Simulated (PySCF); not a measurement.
**NQR parameters of SMILES [O+]#[C-]->[W-]([SH])(<-[C-]#[O+])(<-[C-]#[O+])(<-[C-]#[O+])<-[C-]#[O+], [C$_{5}$HO$_{5}$SW]-**

Bonds: W1-S2 2.626 Å, W1-C4 1.985 Å, W1-C6 2.055 Å, W1-C8 2.053 Å, W1-C10 2.055 Å, W1-C12 2.055 Å, C4-O5 1.165 Å, C6-O7 1.152 Å, C8-O9 1.152 Å, C10-O11 1.151 Å, C12-O13 1.152 Å. S2 carries H3.

Total charge -1.

[PySCF integrals, density fitting: field gradients with picture change; PBE0/pcSseg-1 (x2c-TZVPall-2c with s functions decontracted on W, pcSseg-1 with s functions decontracted on S), spin–orbit X2C-1e with SNSO screening, isolated molecule, finite nuclei, PBE0-D3(BJ)/def2-SVP geometry]

Quadrupole moments (barn): 33S -0.0678, 17O -0.02558.

(1) Give Vzz, the asymmetry η and eQq/h.

(2) What do the heavy atoms' gradients become without picture change?

Results:

(1) 
```json
{"nucleus": "33S", "atoms": "S2", "Vzz (au)": "-2.082", "η": "0.90", "eQq/h (MHz)": "33.2"}
{"nucleus": "17O", "atoms": "O5", "Vzz (au)": "-0.099", "η": "0.81", "eQq/h (MHz)": "0.59"}
{"nucleus": "17O", "atoms": "O7/O9/O11/O13", "Vzz (au)": "-0.131", "η": "0.89", "eQq/h (MHz)": "0.79"}
```

(2) 
| atoms | with picture change | without |
| --- | --- | --- |
| W1 | 0.756 | 0.956 |

Vzz in au. Without picture change the untransformed operator acts on decoupled orbitals, whose amplitude near the nucleus is too large.

Timing: the PySCF run behind this (13 atoms in its input) took 16 min on one thread of Arm Neoverse V2, with a peak memory of 2.6 GiB. The host was shared, so the time is rough.
